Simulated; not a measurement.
Computed with an electronic-structure code on PBE0-D4/def2-TZVP structures; ΔE is electronic, products minus reactants. CCSD(T)/CBS is the MP2 limit (def2-TZVPP, def2-QZVPP) plus CCSD(T) − MP2 in def2-TZVPP, frozen cores. This one scheme is used for every species. Functionals use def2-TZVPP. B3LYP here is the variant with VWN-RPA as its local correlation; programs differ in this. def2 core potentials past Kr. For Te outer-core shells are correlated without core-valence functions, which leaves a few kJ/mol of doubt a bond. Each species was taken in one conformer, which may not be the lowest.

Consider the substitution at a C–Si bond: `O[SiH2]C(F)[TeH]` + NH₃ → `NC(F)[TeH]` + `O[SiH3]`.

Question: Is it downhill or uphill in electronic energy at CCSD(T)/CBS, and by how much? (Estimate.)

Answer: the program gave: Uphill: ΔE = +0.52 eV.

Question: What do these levels give: PBE-D4, r2SCAN-D4, ωB97M-V, r2SCAN, PBE0, B3LYP, HF/def2-TZVPP, CCSD/def2-TZVPP, CCSD(T)/def2-TZVPP, HF/def2-QZVPP, SCS-MP2/def2-QZVPP, HF/CBS(def2)? (Best estimate.)

Answer: the program gave: PBE-D4 0.44, r2SCAN-D4 0.43, ωB97M-V 0.46, r2SCAN 0.42, PBE0 0.39, B3LYP 0.35, HF/def2-TZVPP 0.28, CCSD/def2-TZVPP 0.45, CCSD(T)/def2-TZVPP 0.47, HF/def2-QZVPP 0.29, SCS-MP2/def2-QZVPP 0.48, HF/CBS(def2) 0.29 eV.

Largest T1 diagnostic among the species: 0.012.

In def2-TZVPP, CCSD(T) changes the Hartree–Fock value by +0.18 eV (the triples alone add +0.02 eV) and MP2 changes it by +0.21 eV. The D4 term adds +0.08 eV with B3LYP and +0.05 eV with PBE0; it sums over pairs of atoms, weighted by their polarisabilities, and B3LYP, whose exchange is more repulsive, gets the larger term.

Wall times of runs on species here (4 to 10 atoms): PBE0-D4/def2-TZVPP single point (4 runs), 0.46 to 2 s each on 2 to 4 threads; B97M-V/def2-TZVPP single point (3 runs), 1.2 to 3.9 s each on 2 threads; CCSD(T)/def2-QZVPP single point, 10 s on 2 threads; CCSD(T)/def2-TZVPP single point (4 runs), 1.6 s to 2.5 min each on 2 to 4 threads. They ran on AMD EPYC 7R13 or AMD EPYC 9R45 (where recorded). Some hosts were shared, and the program was a development build.
